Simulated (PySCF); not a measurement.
Chain-length series, n-germane amino/formyl (end groups after the name). All species are isolated molecules in the gas phase. One relaxed conformer stands for each flexible species; it need not be the lowest. Strings in code marks are SMILES.

Level of theory: PBE-D3(BJ)/def2-TZVP // PBE0-D4/def2-SVP (PySCF). 

| n | species | LUMO (eV) |
|---|---|---|
| 2 | `[NH2][GeH2][GeH2][CH]=O` | -2.67 |
| 3 | `[NH2][GeH2][GeH2][GeH2][CH]=O` | -2.67 |
| 4 | `[GeH2]([GeH2][GeH2][GeH2][CH]=O)[NH2]` | -2.69 |
| 5 | `[NH2][GeH2][GeH2][GeH2][GeH2][GeH2][CH]=O` | -2.71 |
| 6 | `[NH2][GeH2][GeH2][GeH2][GeH2][GeH2][GeH2][CH]=O` | -2.73 |

### Question
Fit the LUMO to a + b/n by least squares and give the limit of the infinite chain.

### Answer
a = -2.74 eV and b = 0.17 eV, with a largest residual of 0.02 eV. The limit a is only a formal one: the LUMO still falls by about 0.02 eV per added unit up to n = 6, with no sign of the levelling off that a + b/n assumes, so longer chains may well pass below it.
